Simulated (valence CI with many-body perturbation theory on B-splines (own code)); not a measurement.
The numbers below are computed, except where a source is named.
Gd⁵⁸⁺: what the settings do

Method: valence CI with perturbative core correlation (CI+MBPT): four valence electrons over a frozen Dirac-Fock core [He], a basis of 6 s, 6 p, 5 d, 3 f, 1 g functions for each j, with the one-electron correlation potential Σ1, the two-electron term Σ2, the three-electron term Σ3, Breit, model QED; selected CI, second order for the rest, scaled by the run's own slope (own B-spline code, finite nucleus).

No measured spectrum was set against this ion. As an estimate, large intervals hold to a few tenths of a per cent, small ones and those within an open d or f shell to about a per cent.

The reference run has the lowest level (2s^2 2p1/2^2) J=0 and an ionisation energy of 13184.9 eV. Its largest variational space holds 9604 state functions.

Levels are named by their leading jj configuration (3d3/2^4 stands for four electrons in 3d with j = 3/2), which in mixed levels can hold well under half, so a name can repeat and another be missing. Letters in brackets count levels of one name in rising energy.

Changed runs:
A. size limit of the variational space 10000 → 1500
B. correlating orbitals by l 3 3 3 2 1 → 4 5 5 2 1
C. Davidson tolerance 2e-05 → 0.0003
D. cutoff of virtual states (hartree) 8192 → 213.56 (bad on purpose)

Excitation energies of the reference run in cm⁻¹, and shifts in cm⁻¹:

| Level | Reference | A | B | C | D |
| --- | --- | --- | --- | --- | --- |
| (2s^2 2p1/2 2p3/2) J=1 | 5832780 | -24 | -43 | 0 | -2719 |
| (2s^2 2p1/2 2p3/2) J=2 | 5973640 | -36 | -80 | 0 | -2133 |
| (2s 2p1/2^2 2p3/2) J=2 | 7767310 | -35 | +5.7 | 0 | -3.7 |
| (2s 2p1/2^2 2p3/2) J=1 | 8361340 | -46 | +8.5 | 0 | +1616 |
| (2s^2 2p3/2^2) J=2 | 11945000 | -21 | -77 | 0 | -4566 |
| (2s^2 2p3/2^2) J=0 | 12358100 | -1.9 | -23 | 0 | -3219 |
| (2s 2p1/2 2p3/2^2) J=2 [a] | 13412600 | -23 | +3.4 | 0 | -2984 |
| (2s 2p1/2 2p3/2^2) J=3 | 13740700 | -22 | -87 | 0 | -1955 |
| (2s 2p1/2 2p3/2^2) J=0 | 14133700 | -3.3 | +55 | 0 | -430 |
| (2s 2p1/2 2p3/2^2) J=1 [a] | 14286100 | -33 | -40 | 0 | -1040 |
| (2s 2p1/2 2p3/2^2) J=2 [b] | 14367300 | -41 | -61 | 0 | -405 |
| (2s 2p1/2 2p3/2^2) J=1 [b] | 14395100 | -35 | -20 | 0 | -54 |
| Ionisation energy (eV) | 13184.9 | +0.0001 | -0.013 | 0 | -1.7 |

No effect on these energies: C.

Cost: 5 timed runs behind this took 3.1 to 8 s of wall time each (median 6.5 s), on one thread of Intel Xeon Platinum 8488C (Sapphire Rapids). The hosts were shared, so the times are rough.
